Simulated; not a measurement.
Results of a calculation; reference values are marked as such.
Species: Dy III. Configuration: [Kr] 4d10 4f10.5 5s2 5p5.5 (fractional occupations, a model configuration).

Code: a radial shooting solver on a logarithmic mesh with Libxc functionals. Model: scalar-relativistic Kohn-Sham, B86b exchange with PBE correlation, spin-polarised, spherical densities, finite nucleus; open shells are filled with parallel spins first (spin-orbit coupling, left out, can overturn this in heavy ions); Fermi nuclear charge, rms radius 5.2218 fm.

Energy parts (hartree):
total: -12156.2317
kinetic: 13112.5496
electron-nucleus: -29716.8449
Hartree: 4711.9892
exchange-correlation: -263.9255

Orbitals (lengths in bohr, moments of r in powers of bohr; <r^-3> diverges for s and p1/2):
| orbital | occ. | eigenvalue (hartree) | <r> | <r^-3> |
|---|---|---|---|---|
| 1s up | 1 | -1972.279 | 0.02112 | - |
| 1s down | 1 | -1972.278 | 0.02112 | - |
| 2s up | 1 | -328.8137 | 0.08977 | - |
| 2s down | 1 | -328.8122 | 0.08977 | - |
| 2p up | 3 | -291.8311 | 0.07945 | 12810 |
| 2p down | 3 | -291.8294 | 0.07945 | 12810 |
| 3s up | 1 | -73.54535 | 0.2346 | - |
| 3s down | 1 | -73.49622 | 0.2345 | - |
| 3p up | 3 | -62.18826 | 0.2334 | 2724 |
| 3p down | 3 | -62.13916 | 0.2333 | 2727 |
| 3d up | 5 | -47.57355 | 0.2121 | 364.6 |
| 3d down | 5 | -47.53588 | 0.2120 | 365.0 |
| 4s up | 1 | -14.94824 | 0.5303 | - |
| 4s down | 1 | -14.83810 | 0.5303 | - |
| 4p up | 3 | -11.21201 | 0.5621 | 609.0 |
| 4p down | 3 | -11.10291 | 0.5622 | 608.4 |
| 4d up | 5 | -6.12274 | 0.6109 | 68.09 |
| 4d down | 5 | -6.01440 | 0.6112 | 67.98 |
| 5s up | 1 | -2.33283 | 1.300 | - |
| 5s down | 1 | -2.26191 | 1.310 | - |
| 5p up | 3 | -1.46427 | 1.533 | 77.19 |
| 5p down | 2.5 | -1.40803 | 1.553 | 74.41 |
| 4f up | 7 | -0.62517 | 0.8763 | 8.866 |
| 4f down | 3.5 | -0.52762 | 0.9112 | 8.604 |

The highest occupied level is 4f down at -14.357 eV. The electron density at the nucleus is 7.778e+05 e/bohr^3 (large components only).

The run behind this took 0.3 s on one thread (processor not recorded).
